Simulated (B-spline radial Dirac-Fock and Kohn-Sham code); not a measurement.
Binding energies of Pu¹³⁺

System: plutonium as Pu¹³⁺, [Xe] 4f14 5d10 6s2 6p1; nuclear rms radius 5.8948 fm (A = 244).

The run's input, task.json:

```json
{"items": [{
  "Z": 94,
  "q": 13,
  "cfg": [[1, 0, 2], [2, 0, 2], [2, 1, 6], [3, 0, 2], [3, 1, 6], [3, 2, 10], [4, 0, 2], [4, 1, 6], [4, 2, 10], [4, 3, 14], [5, 0, 2], [5, 1, 6], [5, 2, 10], [6, 0, 2], [6, 1, 1]],
  "A": 244,
  "rrms": 5.8948,
  "do": ["binding"]
}]}
```

Launch: `python xray_run.py task.json out`

Model: Dirac-Fock energy differences between relaxed states, corrected for Breit and QED terms. Program: a radial finite-basis atomic code. Correlation energy is missing from these numbers. Energies are counted from the vacuum level.

All terms are in eV, carry their sign (relaxation lowers the binding energy) and add up to the binding energy; ⟨r⟩ is the mean radius of the orbital in the initial state.

```tsv
subshell	−ε (Koopmans)	relaxation	Gaunt	retardation	QED	binding energy	⟨r⟩ (bohr)
1s	122912.8	-100.09	-572.92	55.53	-276.67	122018.6	0.013
2s	23520.0	-57.32	-70.44	5.52	-46.39	23351.3	0.055
2p1/2	22679.0	-63.32	-118.64	11.16	-4.08	22504.1	0.044
2p3/2	18413.4	-56.80	-74.38	17.93	-6.14	18294.0	0.055
3s	6233.4	-29.82	-14.06	1.11	-10.89	6179.8	0.142
3p1/2	5851.0	-31.48	-23.65	1.81	-1.27	5796.4	0.134
3p3/2	4852.6	-27.94	-14.34	3.65	-1.65	4812.4	0.152
3d3/2	4253.1	-31.70	-10.54	1.04	0.77	4212.6	0.131
3d5/2	4054.5	-30.54	-7.40	1.13	0.28	4017.9	0.137
4s	1819.7	-11.13	-3.28	0.26	-2.90	1802.6	0.309
4p1/2	1644.8	-11.33	-5.60	0.41	-0.26	1628.0	0.307
4p3/2	1377.9	-9.58	-3.06	0.89	-0.37	1365.8	0.342
4d3/2	1099.7	-9.89	-1.77	0.15	0.24	1088.4	0.338
4d5/2	1050.6	-9.38	-1.02	0.18	0.12	1040.5	0.349
4f5/2	683.5	-10.28	0.04	-0.09	0.22	673.4	0.336
4f7/2	670.6	-10.00	0.38	-0.09	0.18	661.1	0.342
5s	589.4	-2.51	-0.77	0.06	-0.73	585.4	0.638
5p1/2	516.7	-2.41	-1.27	0.09	-0.03	513.1	0.661
5p3/2	450.3	-1.88	-0.65	0.21	-0.07	447.9	0.730
5d3/2	338.6	-1.63	-0.26	0.02	0.08	336.8	0.794
5d5/2	328.1	-1.49	-0.11	0.03	0.05	326.5	0.817
6s	242.8	-0.35	-0.22	0.02	-0.21	242.1	1.241
6p	206.9	-0.22	-0.25	0.05	-0.01	206.5	1.427
```

For the deepest level, K (1s), the Breit terms make up -0.424 % of the binding energy, QED -0.227 % and orbital relaxation -0.082 %.

Spin-orbit splittings: 2p 4210.1 eV, 3p 984.0 eV, 3d 194.7 eV, 4p 262.2 eV, 4d 47.92 eV, 4f 12.30 eV, 5p 65.20 eV, 5d 10.25 eV.

Going to the tabulated ground configuration of the next ion removes an electron from P2,3 (6p), computed at 206.5 eV. NIST lists 219 ± 3 eV as the ionisation energy of this species (theoretical), +12.48 eV from the computed value. Where a p, d or f shell is open in either ion the computed value averages over both j values and all terms, while the table refers to the lowest levels; that difference holds spin-orbit splitting (largest in heavy or highly charged ions), term energies where several electrons share open shells, and correlation, and it can reach 10 % or more.
